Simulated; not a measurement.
Dispersion coefficients C6 (hartree bohr^6) between ground-configuration atoms and ions, from the Casimir-Polder integral (3/pi) of alpha_A(iw) alpha_B(iw). Method: scalar-relativistic Kohn-Sham, LDA (Slater exchange, Perdew-Wang correlation), spin-unpolarised, spherical densities, finite nucleus; Fermi nuclear charge, rms radius of each element as measured or else 0.836 A^(1/3) + 0.57 fm; computed with a radial shooting solver on a logarithmic mesh with Libxc functionals. Response by self-consistent Sternheimer equations with the Hartree and adiabatic LDA kernel, the relativistic mass of each level held fixed and spin-orbit coupling left out. For heavy and open-shell atoms this level of theory can miss by tens of per cent.

C6,Bk,W+,Bi,Mg
Bk,1791,,,
W+,695.0,298.0,,
Bi,1098,459.1,712.8,
Mg,1047,398.0,634.2,618.3

Static polarisabilities (bohr^3): Bk ([Rn] 5f9 7s2) 122.1, W+ ([Xe] 4f14 5d4 6s1) 34.82, Bi ([Hg] 6p3) 58.82, Mg ([Ne] 3s2) 71.01. The combination rule 2 Ca Cb / ((alpha_b/alpha_a) Ca + (alpha_a/alpha_b) Cb) gives 1052 for Bk-Mg, against 1047 from the integral.

Timing: 4 timed runs behind this took 0.18 to 1.1 s of wall time each, on one thread (processor not recorded).
